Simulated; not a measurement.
Species: Tm II. Configuration: [Xe] 4f13 6s1 (the NIST ground configuration). Method: scalar-relativistic Kohn-Sham, RPBE, spin-polarised, spherical densities, finite nucleus; open shells are filled with parallel spins first (spin-orbit coupling, left out, can overturn this in heavy ions); Fermi nuclear charge, rms radius 5.2256 fm; computed with a radial shooting solver on a logarithmic mesh with Libxc functionals.

Normalised radial functions P(r) = r R(r), r in bohr:

r         6s down
0.003371   0.0376
0.004568   0.0442
0.006241   0.0499
0.008459   0.0525
0.01156    0.0494
0.01566    0.0372
0.0214     0.0126
0.029     -0.0226
0.0393    -0.0606
0.05369   -0.0826
0.07276   -0.0622
0.0994     0.0114
0.1347     0.0966
0.1826     0.1109
0.2494    -0.0025
0.338     -0.1484
0.4618    -0.1401
0.6259     0.0663
0.8483     0.2660
1.159      0.2265
1.571     -0.0662
2.146     -0.4223
2.908     -0.6095
3.973     -0.5323
5.384     -0.2864
7.297     -0.0951
9.968     -0.0168

6s down (empty): eigenvalue -8.751 eV, 5 radial nodes at r = 0.0241, 0.0956, 0.248, 0.577, 1.48 bohr, <r> = 3.52 bohr, 90 % of the charge inside 5.09 bohr.

Time and hardware: the run behind this took 0.39 s of wall time on one thread (processor not recorded).
